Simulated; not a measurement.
Someone proposes this structure and relaxes it. ReC, multiplicity 2.

```xyz
2

Re    -0.0203    -0.0238    -1.1360
C      0.0203     0.0238     1.1360
```
Charge 0, spin multiplicity 2.

### Question
Does this structure survive relaxation with B3LYP (VWN5)/def2-TZVP with def2 ECPs, unrestricted, and what comes out?

### Answer
After 6 energy evaluations the energy has fallen by 68.4 kcal/mol and the intended bonds are there. The end point (C∞v): minimum.

Final geometry:
Bond lengths (Å): Re1–C2 1.692.

At this level the state lies 14.3 kcal/mol above the end found at multiplicity 4. <S²> is 1.73 against 0.75 for a pure state, so the energy is that of a mixture of spin states. Spin–orbit coupling is left out, which matters for heavy atoms. Bonds are judged by distance (1.2 times the sum of covalent radii, 1.32 for bridging hydrogen, 1.5 where pieces are held stiffly; atoms across a flat four-ring of two O, N, S or halogen bridges, and doubly bridged s-block atoms, are not joined).
